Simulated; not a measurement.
Ir4+, 73 electrons, occupied as [Xe] 4f14 5d5. Method: Dirac Kohn-Sham, PBEsol, spin-unpolarised, spherical densities, point nucleus; open shells fill j = l - 1/2 first; computed with a radial shooting solver on a logarithmic mesh with Libxc functionals.

Normalised radial functions P(r) = r R(r) (large component), r in bohr:

r,5p1/2,5p3/2
0.002507,0.0223,0.0071
0.003924,0.0381,0.0158
0.006142,0.0660,0.0342
0.009613,0.1132,0.0704
0.01505,0.1843,0.1333
0.02355,0.2651,0.2195
0.03686,0.2902,0.2806
0.05769,0.1352,0.1935
0.09102,-0.2353,-0.1369
0.1425,-0.4020,-0.3964
0.223,0.1391,0.0010
0.349,0.6110,0.5802
0.5463,-0.1942,0.0113
0.855,-1.1120,-0.9888
1.338,-0.8184,-0.9003
2.095,-0.2040,-0.2767
3.278,-0.0137,-0.0244
5.131,-0.0001,-0.0003
8.032,0.0000,0.0000

5p1/2: eigenvalue -110.59 eV, 3 radial nodes at r = 0.0694, 0.206, 0.508 bohr, <r> = 1.05 bohr, 90 % of the charge inside 1.52 bohr. 5p3/2: eigenvalue -96.589 eV, 3 radial nodes at r = 0.0776, 0.223, 0.549 bohr, <r> = 1.14 bohr, 90 % of the charge inside 1.66 bohr.

The calculation behind this took 0.18 s (wall time) on one thread (processor not recorded).
